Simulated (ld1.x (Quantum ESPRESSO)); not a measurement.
## terbium (Tb): TM pseudisation with LDA (PZ), scalar-relativistic reference atom.

ld1.x (Quantum ESPRESSO) 7.5 input, shortened:

```
&input
   title='Tb', zed=65., rel=1, dft='PZ', iswitch=3,
   config='[Xe] 4f8 5d1 6s1 6p1'
 /
 &inputp
   pseudotype=2, tm=.true., lloc=0,
   nlcc=.false.
 /
3
5P  2  1   6.00   0.00  2.35  2.35  0.0
5D  3  2   1.00   0.00  2.45  2.45  0.0
5S  1  0   2.00   0.00  1.65  1.65  0.0
 &test
   configts(1)='5s2 5p6 5d1 6s1 6p1'
 /
```

Occupied shells without a wave of their own: 6p, 6s. They enter only through the test configuration that unscreens the potential.

Question: Estimate the cutoffs (Ry, on a coarse ladder) from which the occupation-weighted sum of valence levels, in a spherical-Bessel basis at the reference potential, stays within 10 and 1 mRy of its value at 400 Ry.

Answer: 50 Ry and 90 Ry.

Question: What does a ghost test show?

Answer: No extra level below or beside the all-electron valence levels (p, d, s, f tested).

Question: Which valence shell sets the plane-wave cutoff?

Answer: 5s: its level needs 70 Ry to come within 1 mRy, against 50 Ry for 6s.

Question: Tests: 5s2 5p6 5d1 6s2 6p0; 5s2 5p6 5d1 6s1 6p0; 5s2 5p6 5d1 6s0 6p0; 5s2 5p6 5d0 6s0 6p0; 5s1 5p6 5d1 6s2 6p0; 5s2 5p6 5d0 6s2 6p1; 5s2 5p6 5d1.5 6s1.5 6p0. Which has the largest error in its energy relative to the reference configuration, and how large is it?

Answer: 5s2 5p6 5d0 6s0 6p0, with -656 meV (all-electron minus pseudo) on +36.56 eV.

Time and hardware: the calculation behind this took 3.7 s of wall time on one thread (processor not recorded).
